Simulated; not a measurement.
Someone proposes this structure and relaxes it. BH3N (intended: SMILES [BH]N), positions of B1 and N2 exchanged.

```xyz
5

B     -0.4851    -0.0302     0.0083
N      0.7969    -0.5206     0.0178
H      1.7267     0.1932    -0.0139
H     -0.7219     0.9568    -0.0236
H     -1.3166    -0.5992     0.0114
```
Charge 0, spin multiplicity 2.

Q: Describe the outcome of relaxing it with frozen-core CCSD(T)/def2-TZVP, unrestricted as run.

A: After 14 energy evaluations the energy has fallen by 193.8 kJ/mol and it keeps the bonding that the shown geometry already has (SMILES B[NH]), which is not the intended one. The end point (Cs): minimum.

Final geometry:
Bond lengths (Å): B1–N2 1.344, B1–H4 1.209, B1–H5 1.200, N2–H3 1.003; angles (°): N2–B1–H4 117.7, N2–B1–H5 121.0, H4–B1–H5 121.3, B1–N2–H3 161.1.

Another start of this set ends 39.59 kJ/mol lower at this level (the intended structure, SMILES [BH]N; Cs). At the end point <S²> of the reference = 0.77. Bonds are judged by distance (1.2 times the sum of covalent radii, 1.32 for bridging hydrogen, 1.5 where pieces are held stiffly; atoms across a flat four-ring of two O, N, S or halogen bridges, and doubly bridged s-block atoms, are not joined).

The first relaxation and Hessian took around 9 core-minutes (rough).
